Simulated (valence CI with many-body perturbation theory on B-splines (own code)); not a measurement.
**Rf XCVIII in brief**

Computed by valence CI with perturbative core correlation (CI+MBPT): five valence electrons over a frozen Dirac-Fock core [He], a basis of 11 s, 11 p, 10 d, 8 f, 5 g, 2 h functions for each j, with the one-electron correlation potential Σ1 (screened to all orders), the two-electron term Σ2, the three-electron term Σ3, Breit, model QED; selected single and double excitations, second order for the rest, scaled by the run's own slope (own B-spline code, finite nucleus).

The last digits are not significant, and no measured levels were compared; by estimate large intervals hold to a few tenths of a per cent, small ones and those within an open d or f shell to about a per cent. Among the levels kept, up to 6800 cm⁻¹ of a level comes from second order outside the variational space, and about a tenth of that is noise between levels of different J, which matters for small intervals.

Levels are named by their leading jj configuration (3d3/2^4 stands for four electrons in 3d with j = 3/2), which in mixed levels can hold well under half, so a name can repeat and another be missing.

Rates and lifetimes use the calculated energies. Strong lines usually hold to 10 to 20 %, long lifetimes can be off by a factor of two.

What is the ground level?

(2s^2 2p1/2^2 2p3/2) J=3/2, composition 50 % 2s²2p³ ²P° + 28 % 2s²2p³ ²D° + 23 % 2s²2p³ ⁴S°, g = 1.264.

What is the ionisation energy?

34613 eV; NIST lists 34600 ± 400 eV (theoretical).

How well does LS coupling describe the low levels?

Among the lowest 20 levels the leading LS term, summed over configurations, holds 64 % on average. For single configurations the figures are 64 % in LS and 100 % in jj coupling. Terms mix most in the J = 3/2 level at 19218 eV, where the leading one holds 36 %.

Where does the other parity begin?

At (2s 2p1/2^2 2p3/2^2) J=5/2, 8003 eV.

Name the longest-lived excited levels whose lifetime is computed, and their main decay.

(2s^2 2p1/2 2p3/2^2) J=5/2 at 7416 eV lives 1.57 ps, mostly by M1 to (2s^2 2p1/2^2 2p3/2) J=3/2.

The run behind this needed 76 s on one thread of Intel Xeon 6975P-C (Granite Rapids). The host was shared, so the time is rough.
